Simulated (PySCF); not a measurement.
Intended: C₂H₅BrFNSi (SMILES C=C[Si](N)(F)Br), singlet, at a GFN2-xTB geometry, CASSCF(8,7)/STO-3G (PySCF).

Here is a job for PySCF.
```python
from pyscf import gto, scf, mcscf
import numpy

mol = gto.M(
    atom='''
C    -2.725917   -0.591157   -0.972009
C    -1.581191   -1.175312   -0.656607
Si    0.072360   -0.309747   -0.637168
N     0.171275    0.952844   -1.775109
F     1.204517   -1.446888   -0.819549
Br    0.573427    0.619356    1.300164
H    -2.773847    0.448972   -1.250647
H    -3.663607   -1.124111   -0.965636
H    -1.583735   -2.221226   -0.376479
H     0.853480    1.687343   -1.690192
H    -0.112219    0.818913   -2.729038
''',
    basis='sto-3g',
    charge=0,
    spin=0,
    verbose=4,
)

mf = scf.RHF(mol)
mf.kernel()
mc = mcscf.CASSCF(mf, 7, 8)
mc.fix_spin_(ss=0.0)
mc.max_cycle_macro = 1
mc.kernel()
occ = numpy.linalg.eigvalsh(mc.fcisolver.make_rdm1(mc.ci, mc.ncas, mc.nelecas))[::-1]
ss = mc.fcisolver.spin_square(mc.ci, mc.ncas, mc.nelecas)[0]
print('natural occupations', occ.round(4), ' <S^2>', round(ss, 4))
```

What the program printed (banner, timings and long lists left out):

```
max_cycle_macro = 1
max_cycle_micro = 4
conv_tol = 1e-07
conv_tol_grad = None
orbital rotation max_stepsize = 0.02
orbital rotation threshold for CI restart = 0.01
augmented hessian ah_max_cycle = 30
augmented hessian ah_conv_tol = 1e-12
augmented hessian ah_linear dependence = 1e-14
augmented hessian ah_level shift = 1e-08
augmented hessian ah_start_tol = 2.5
augmented hessian ah_start_cycle = 3
augmented hessian ah_grad_trust_region = 3
kf_trust_region = 3
kf_interval = 4
ci_response_space = 4
ci_grad_trust_region = 3
with_dep4 0
natorb = False
canonicalization = True
sorting_mo_energy = False
ao2mo_level = 2
internal_rotation = False
******** <class 'pyscf.fci.addons.SpinPenaltyFCISolver'> ********
max. cycles = 50
conv_tol = 1e-08
davidson only = True
linear dependence = 1e-12
level shift = 0.001
max iter space = 12
nroots = 1
pspace_size = 400
spin = None
CASCI E = -3059.85034299901  S^2 = 0.0000000
Set conv_tol_grad to 0.000316228
macro iter   1 ( 21 JK    4 micro), CASSCF E = -3059.86747710299  dE = -1.71341040e-02  S^2 = 0.0000000
               |grad[o]|=0.0299  |grad[c]|=0.035  |ddm|=0.0806  |maxRot[o]|=0.237
1-step CASSCF not converged,   1 macro ( 21 JK   4 micro) steps
CASSCF canonicalization
Density matrix diagonal elements [1.95408068 1.95078097 1.99921221 1.99406266 0.07907543 0.01654293
 0.00624512]
CASSCF energy = -3059.86747710299
CASCI E = -3059.86747710299  E(CI) = -9.92197295141295  S^2 = 0.0000000
natural occupations [1.9996e+00 1.9995e+00 1.9971e+00 1.9021e+00 9.7700e-02 3.1000e-03
 9.0000e-04]  <S^2> 0.0
```

Q: Find the mistake and give the fix.

A: max_cycle_macro is too small. The run doesn't converge: `1-step CASSCF not converged,   1 macro ( 21 JK   4 micro) steps`. Mend: leave the default.
```diff
 mc.fix_spin_(ss=0.0)
-mc.max_cycle_macro = 1
 mc.kernel()
```
The mended run converges to -3059.89881 Eh.
